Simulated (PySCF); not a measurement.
CH$_{4}$Si, charge +1, doublet, geometry from GFN2-xTB (a state made from the parent by changing its charge; the spin is typed, not shown lowest); HF/def2-SVP, IEF-PCM(dimethylsulfoxide) in PySCF.

Here is a job for PySCF.
```python
from pyscf import gto, scf, solvent

mol = gto.Mole()
mol.atom = '''
    C    -1.227706   -0.073850   -0.030003
    Si    0.596173    0.035862    0.014569
    H    -1.874065    0.777805    0.162899
    H    -1.757220   -0.996238   -0.251641
    H     1.395171   -1.160051    0.235060
    H     1.255923    1.319522   -0.170272
'''
mol.basis = 'def2-svp'
mol.charge = 1
mol.spin = 1
mol.verbose = 3
mol.build()

mf = scf.UHF(mol)
mf = mf.PCM()
mf.with_solvent.method = 'IEF-PCM'
mf.with_solvent.eps = 46.826
mf.kernel()
mf.analyze()
```

What the program printed (banner, timings and long lists left out):

```
WARN: PCM is an experimental feature. It is still in testing.
Features and APIs may be changed in the future.

converged SCF energy = -328.768916053076  <S^2> = 0.75694714  2S+1 = 2.0069351
**** MO energy ****
                             alpha | beta                alpha | beta
MO #1   energy= -68.875990769816   | -68.8755535541697  occ= 1 | 1
MO #2   energy= -11.3119068376683  | -11.2930227465496  occ= 1 | 1
MO #3   energy= -6.24609934796156  | -6.2456068848283   occ= 1 | 1
MO #4   energy= -4.35879770591959  | -4.35486261542308  occ= 1 | 1
MO #5   energy= -4.35333333952925  | -4.35361190271324  occ= 1 | 1
MO #6   energy= -4.35277165027206  | -4.35295591424972  occ= 1 | 1
MO #7   energy= -0.995940422379471 | -0.917606184112768 occ= 1 | 1
MO #8   energy= -0.755269169302915 | -0.744874501787239 occ= 1 | 1
MO #9   energy= -0.637824799253948 | -0.624706435012773 occ= 1 | 1
MO #10  energy= -0.573161070547025 | -0.558476930301917 occ= 1 | 1
MO #11  energy= -0.560310549003487 | -0.555786845104569 occ= 1 | 1
MO #12  energy= -0.448275201663437 | -0.045327670407564 occ= 1 | 0
MO #13  energy= -0.00745773758075474 | 0.0950739855922396 occ= 0 | 0
MO #14  energy= 0.123253158256033  | 0.140432321711179  occ= 0 | 0
MO #15  energy= 0.143044060625478  | 0.147001383900799  occ= 0 | 0
MO #16  energy= 0.18096088407209   | 0.192184097262522  occ= 0 | 0
MO #17  energy= 0.234116669706483  | 0.241057573379899  occ= 0 | 0
MO #18  energy= 0.254821950300588  | 0.261899683506507  occ= 0 | 0
MO #19  energy= 0.255480926155008  | 0.264038992566752  occ= 0 | 0
MO #20  energy= 0.410523928171196  | 0.411699563072107  occ= 0 | 0

To work with the spin densities directly, `use mulliken_meta_spin()` only printing them here.

 ** Mulliken spin pop alpha/beta on meta-lowdin orthogonal AOs **
 ** Mulliken Spin Density (per atom)  **
spin density of  0 C =      0.92524
spin density of  1 Si =      0.16013
spin density of  2 H =     -0.03829
spin density of  3 H =     -0.03829
spin density of  4 H =     -0.00440
spin density of  5 H =     -0.00440
 ** Mulliken pop alpha/beta on meta-lowdin orthogonal AOs **
 ** Mulliken atomic charges   ( Nelec_alpha | Nelec_beta ) **
charge of  0C =     -0.32946  (     3.62735      2.70211 )
charge of  1Si =      1.07637  (     6.54188      6.38175 )
charge of  2H =      0.16319  (     0.39926      0.43755 )
charge of  3H =      0.16321  (     0.39925      0.43754 )
charge of  4H =     -0.03666  (     0.51613      0.52053 )
charge of  5H =     -0.03665  (     0.51613      0.52052 )

WARN: System has nonzero charge 1; the dipole moment is origin-dependent.
Location of origin: [0. 0. 0.]

Dipole moment(X, Y, Z, Debye):  1.11869,  0.06728,  0.02752
```
